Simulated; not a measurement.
## CH5ClFInSi: structure from calculated spectroscopic constants

These gas-phase data were calculated for one isomer of CH5ClFInSi at PBE0-D3(BJ)/def2-SVP (harmonic, unscaled wavenumbers; equilibrium rotational constants with average atomic masses):

| Item | Value |
| --- | --- |
| rotational constants | 2.364, 0.8572, 0.7704 GHz |
| all wavenumbers above 1500 cm⁻¹ | 3174, 3168, 3058, 1796, 1781 |

Candidates:

(1) `C[Si@H](F)[InH][Cl]`, a singlet
(2) `[CH3][In]([Cl])[SiH2]F`, a singlet
(3) `C[Si@](F)(Cl)[InH2]`, a singlet

Task: Which structure fits?

Result: Candidate (3). No mode falls between 2000 and 2380 cm⁻¹, where the Si–H stretch of (1), (2) would stand.

The same quantities for all candidates:

|  | rotational constants (GHz) | wavenumbers above 1500 cm⁻¹ | E above the lowest, PBE0-D3(BJ)/def2-SVP (kcal/mol) |
| --- | --- | --- | --- |
| (1) | 2.582, 0.984, 0.7413 | 3173, 3166, 3058, 2221, 1813 | 0.0 |
| (2) | 2.606, 1.029, 0.7479 | 3201, 3186, 3070, 2241, 2228 | 6.3 |
| (3) | 2.364, 0.8572, 0.7704 | 3174, 3168, 3058, 1796, 1781 | 7.2 |

Each candidate is one conformer. Atoms past krypton carry core potentials. Programs: an electronic-structure code.

Cost: 6 timed runs behind this (inputs of 10 atoms) needed 41 s to 4.2 min of wall time each (median 3.4 min), on 2 threads of Intel Xeon Platinum 8259CL (Skylake/Cascade Lake). Launch command: `dft run input.yaml --threads 2 --pin off --max-ram 4350MiB --events-out events.jsonl --progress --plain --runs-dir runs`. The hosts were shared, and the program was a development build.
